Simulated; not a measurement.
All-electron atom: Bi3+ in [Hg].

Method: Dirac Kohn-Sham, PBEsol, spin-unpolarised, spherical densities, finite nucleus; Fermi nuclear charge, rms radius 5.5211 fm; computed with a radial shooting solver on a logarithmic mesh with Libxc functionals.

Energy parts (Ry):
part                        energy
total                  -43134.8186
kinetic                 50377.1902
electron-nucleus      -109154.2540
Hartree                 16426.1539
exchange-correlation     -783.9087

Orbitals (lengths in bohr, moments of r in powers of bohr; <r^-3> diverges for s and p1/2; r(max) is where P^2 peaks):
orbital  occ.  eigenvalue (Ry)  <r^-3>       <r^4>    r(max)  small-component weight
1s1/2       2        -6647.884       -   3.336e-07  0.009664                1.00e-01
2s1/2       2        -1195.207       -  0.00004754   0.05644                2.32e-02
2p1/2       2        -1149.088       -  0.00002791   0.04119                2.33e-02
2p3/2       4        -978.7053   24410  0.00004567   0.04902                2.05e-02
3s1/2       2        -290.0324       -    0.001713    0.1588                7.83e-03
3p1/2       2        -269.0461       -    0.001479    0.1478                7.78e-03
3p3/2       4        -230.9021    5791    0.002123    0.1636                6.94e-03
3d3/2       4        -196.2642    1018    0.001386    0.1269                6.83e-03
3d5/2       6        -188.1735   826.7    0.001543    0.1312                6.61e-03
4s1/2       2        -68.12758       -     0.03722    0.3565                2.71e-03
4p1/2       2        -58.97915       -     0.03907    0.3537                2.62e-03
4p3/2       4        -49.57150    1435     0.05514    0.3856                2.29e-03
4d3/2       4        -34.63036   229.9     0.06291    0.3763                2.09e-03
4d5/2       6        -32.87393   182.2     0.06964    0.3860                2.01e-03
5s1/2       2        -13.61583       -      0.8605    0.7715                7.47e-04
4f5/2       6        -13.47729   40.66      0.1013    0.3397                1.65e-03
4f7/2       8        -13.07358   38.48      0.1071    0.3442                1.62e-03
5p1/2       2        -10.43579       -       1.146    0.8067                6.59e-04
5p3/2       4         -8.61661   273.6       1.692    0.8830                5.56e-04
5d3/2       4         -4.16397   30.18       4.426     1.015                3.69e-04
5d5/2       6         -3.93907   23.34       5.063     1.046                3.47e-04
6s1/2       2         -2.94303       -       29.43     1.812                1.40e-04

The highest occupied level is 6s1/2 at -40.042 eV. For comparison, the ionisation energy in NIST's Atomic Spectra Database is 45.4 eV (measured). In exact Kohn-Sham theory the highest level is minus the ionisation energy, but local and semilocal functionals leave it too shallow, through self-interaction and a potential that decays too fast; potentials with the right tail come closer. Summed over all electrons, <r^2> = 41.11 bohr^2, which gives a Langevin (diamagnetic) susceptibility term of -32.6 x 10^-6 cm^3/mol.

The run behind this needed 0.21 s (wall time) on one thread (processor not recorded).
